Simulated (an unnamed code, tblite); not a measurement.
Cost and result up the ladder for Au(CO)(SiH3) (CH3AuOSi) (7 atoms). The state is a singlet with charge 0. Geometry: PBE-D4/def2-SVP.

```
atom   x (Å)   y (Å)   z (Å)
 Au1   0.617   0.210   0.603
  C2   2.320   0.471   1.661
  O3   3.380   0.513   2.094
 Si4  -1.252  -0.223  -0.836
  H5  -1.855   1.053  -1.374
  H6  -2.354  -0.966  -0.121
  H7  -0.855  -1.060  -2.028
```

The unnamed code on 4 threads of Intel Xeon Platinum 8488C on a shared host; xTB runs through tblite on one thread. Times are rough, summed over both states, and most runs start from the orbitals of an earlier one. PBE0-D4/def2-TZVP serves as the yardstick here, not as an exact answer. The other state is a triplet.

In the def2 sets Au takes a core potential; there is no spin–orbit coupling. The xTB rows come from tblite. HOMO above LUMO, or a gap near zero within one spin, warns that the state may not be the lowest or that an electron is smeared out.

xTB has no spin-polarisation term.

```json
{"level": "GFN2-xTB", "functions": "29"}
{"level": "GFN1-xTB", "functions": "32"}
{"level": "PBE-D4/def2-TZVP", "functions": "157", "wall time": "4.2 s"}
{"level": "PBE0-D4/def2-TZVP", "functions": "157", "wall time": "6.5 s"}
{"level": "r2SCAN-D4/def2-TZVP", "functions": "157", "wall time": "7.4 s"}
```

(1) Estimate what each level gives for the vertical triplet (eV).

## Answers

(1) 
```tsv
level	vertical triplet (eV)	difference from PBE0-D4/def2-TZVP (eV)	remarks
GFN2-xTB	2.51	-1.30	–
GFN1-xTB	2.41	-1.40	–
PBE-D4/def2-TZVP	3.81	0.00	gap within one spin near zero (triplet)
PBE0-D4/def2-TZVP	3.81	0.00	–
r2SCAN-D4/def2-TZVP	3.81	0.00	–
```
